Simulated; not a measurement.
Isolated molecules relaxed with PBE0-D4/def2-TZVP; ΔE leaves out vibrations. CBS: MP2 limit from def2 TZ/QZ plus the TZ coupled-cluster correction, frozen cores. This one scheme is used for every species. Functionals use def2-TZVPP. Elements past krypton have def2 core potentials. For Sb outer-core shells are correlated without core-valence functions, which leaves a few kJ/mol of doubt a bond. Each species was taken in one conformer, which may not be the lowest.

Reaction (ligand exchange at the Sb–N bond): `C[O][SbH][NH2]` + ethanol → `CC[O][SbH][O]C` + NH₃

(1) Is it downhill or uphill in electronic energy at CCSD(T)/CBS, and by how much? (Best estimate.)

(2) What do these levels give: PBE-D4, ωB97X-V, ωB97M-V, B2PLYP, r2SCAN, SCS-MP2/def2-TZVPP? (An estimate is asked.)

Largest T1 diagnostic among the species: 0.014.

Results:

(1) The program gave: Downhill: ΔE = -0.35 eV.

(2) The program gave: PBE-D4 -0.32, ωB97X-V -0.32, ωB97M-V -0.31, B2PLYP -0.31, r2SCAN -0.32, SCS-MP2/def2-TZVPP -0.33 eV.

In def2-TZVPP, CCSD(T) changes the Hartree–Fock value by −0.09 eV (the triples alone add −0.02 eV) and MP2 changes it by −0.10 eV. From PBE to PBE0 (25 % exact exchange), in def2-TZVPP and without D4, ΔE moves by +0.03 eV. The D4 term adds −0.08 eV with B3LYP and −0.05 eV with PBE0; it sums over pairs of atoms, weighted by their polarisabilities, and B3LYP, whose exchange is more repulsive, gets the larger term.

B3LYP here is the variant with VWN-RPA as its local correlation; programs differ in this.

Wall times of runs on species here (4 to 15 atoms): PBE-D4/def2-TZVPP single point (4 runs), 1.1 to 6.5 s each on 2 to 4 threads, plus one NVIDIA H100 GPU for one of the runs; PBE0-D4/def2-TZVP vibrational analysis (2 runs), 7.5 to 63 s each on 2 threads. They ran on AMD EPYC 7R13 or Arm Neoverse V1 (where recorded). Some hosts and some GPUs were shared with other jobs. The program was a development build.
